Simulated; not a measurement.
Reactions of `CC(C)[SiH2]Cl`.

Program: an electronic-structure code. Geometries: PBE0-D4/def2-TZVP. ΔE: electronic, gas phase. CBS: MP2 limit from def2 TZ/QZ plus the TZ coupled-cluster correction, frozen cores. This one scheme is used for every species, atoms too. No spin–orbit coupling; open shells (•) take unrestricted orbitals. Spin–orbit coupling would lower the free atoms: a little for C, Cl, Si. def2 core potentials past Kr. Bonds to Zr are less sure, by a few kJ/mol each and by 10 to 20 or more in all where they break to atoms, as the def2 sets lack core-valence functions. Each species was taken in one conformer, which may not be the lowest. Close contacts that the SMILES don't draw, and that count in the energies: Cl···Al 2.56 Å in `C[CH]([AlH2])[SiH2]Cl`.

Q: Order these by ΔE at CCSD(T)/CBS, lowest first. (Estimate.)
A. `CC(C)[SiH2]Cl` → propane + `[SiH]Cl`
B. `CC(C)[SiH2]Cl` → `[SiH3]Cl` + propene
C. `CC(C)[SiH2]Cl` + `BNC` → `BN(C)[SiH2]Cl` + propane
D. `CC(C)[SiH2]Cl` + `[AlH3]` → `C[CH]([AlH2])[SiH2]Cl` + CH₄
E. `CC(C)[SiH2]Cl` → `CC(C)Cl` + `[SiH2]`
F. `CC(C)[SiH2]Cl` + `[OH][Zr]([OH])([OH])[Cl]` → `CC(C)[O][Zr]([OH])([OH])[Cl]` + `[SiH3]Cl`
G. `CC(C)[SiH2]Cl` → HCl + `CC(C)[SiH]`
H. `CC(C)[SiH2]Cl` → 3 C• + Cl• + 9 H• + Si•

A: D (-74.0 kJ/mol), C (-52.1 kJ/mol), F (+51.1 kJ/mol), B (+134.8 kJ/mol), A (+193.8 kJ/mol), G (+339.4 kJ/mol), E (+371.2 kJ/mol), H (+5157.3 kJ/mol).

Largest T1 diagnostic: 0.016, for `[OH][Zr]([OH])([OH])[Cl]`.

Wall times of runs on species here (2 to 17 atoms): PBE0-D4/def2-TZVP relaxation (16 runs), 0.65 s to 3 min each on 2 to 4 threads, plus one NVIDIA H100 GPU for one of the runs; PBE0-D4/def2-TZVP vibrational analysis (14 runs), 0.9 s to 3.9 min each on 2 to 4 threads. They ran on various AMD EPYC, Arm Neoverse and Intel Xeon processors (where recorded). Some hosts and some GPUs were shared with other jobs. The program was a development build.
